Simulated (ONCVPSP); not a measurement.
Before and after: ONCV potential for No (Z = 102)

ONCVPSP 4.0.1 input, shortened (lines: element, Z, core and valence counts, functional; n l f; lmax; l rc ep ncon nbas qcut; lloc lpopt rc5 dvloc0; l nproj debl; icmod fcfact rcfact), LDA (Perdew-Wang 92), scalar-relativistic:

```
  No 102.00   13    4  -001012      upf
    1    0    2.00
    2    0    2.00
    2    1    6.00
    3    0    2.00
    3    1    6.00
    3    2   10.00
    4    0    2.00
    4    1    6.00
    4    2   10.00
    4    3   14.00
    5    0    2.00
    5    1    6.00
    5    2   10.00
    5    3   14.00
    6    0    2.00
    6    1    6.00
    7    0    2.00
    3
    0    2.15    0.00    5    8    4.20
    1    2.15    0.00    4    7    5.20
    2    2.20    0.08    4    8    4.30
    3    1.15    0.00    4    8   13.10
    4    3    0.80    2.00
    0    2    1.80
    1    2    0.60
    2    2    3.70
    3    2    3.20
    0    0.00    0.00
```

In the p channel the program set the typed energies aside and used -0.950, 0.250 Ha. In the d channel the program set the typed energies aside and used 0.050, 3.750 Ha.

Change: f: qcut 15.8.

Cutoffs: the cutoffs (Ha) at which the residual kinetic energy of the hardest occupied pseudo-wave falls to 1 and 0.1 mHa per electron; they do not see the model core or the augmentation charge, which bear on the density cutoff. Errors are all-electron minus pseudo energies relative to the spin-unpolarised reference configuration.

Task: How do hardness, ghosts and transferability respond?

Result: The potential gets harder (75 Ha and 84 Ha → 90 Ha and 102 Ha); both files keep a bound ghost (p, s); the errors of the 4 common tests hardly move. The waves are optimised to have the least kinetic energy above qcut, so the cutoff follows it (qcut²/2 in Ha).

| quantity | base | changed |
| --- | --- | --- |
| cutoff, loose | 75 Ha | 90 Ha |
| cutoff, tight | 84 Ha | 102 Ha |
| loose cutoff by channel | s 21 Ha, p 7.0 Ha, f 75 Ha | s 21 Ha, p 7.0 Ha, f 90 Ha |
| bound ghosts | s, p | s, p |
| GHOST(+) flags under 300 eV | d at 59.8 eV | d at 59.8 eV |
| error for 5f14 6s2 6p6 7s1, meV [ΔE 7.16 eV] | -5.2 | -5.2 |
| error for 5f14 6s2 6p6 7s0, meV [ΔE 20.37 eV] | -14 | -14 |
| error for 5f13 6s2 6p6 7s0, meV [ΔE 49.35 eV] | +43 | +42 |
| error for 5f14 6s2 6p6 7s0 7p2, meV [ΔE 7.82 eV] | -6.8 | -6.8 |
| s: phases at 2.18 bohr within 0.05 rad from the reference energy up to (Ha; the scan ends near 5) | 4.4 | 4.4 |
| p: phases at 2.18 bohr within 0.05 rad from the reference energy up to (Ha; the scan ends near 5) | to the end of the scan | to the end of the scan |
| d: phases at 2.23 bohr within 0.05 rad from the reference energy up to (Ha; the scan ends near 5) | 2.1 | 2.1 |
| f: phases at 1.17 bohr within 0.05 rad from the reference energy up to (Ha; the scan ends near 5) | to the end of the scan | to the end of the scan |

 A true bound ghost makes a file unfit for plane-wave use even where its test errors are small: the radial tests pick states by their node count and pass the ghost by.

Cost: two timed runs behind this took 4.9 s of wall time each, on one thread (processor not recorded).
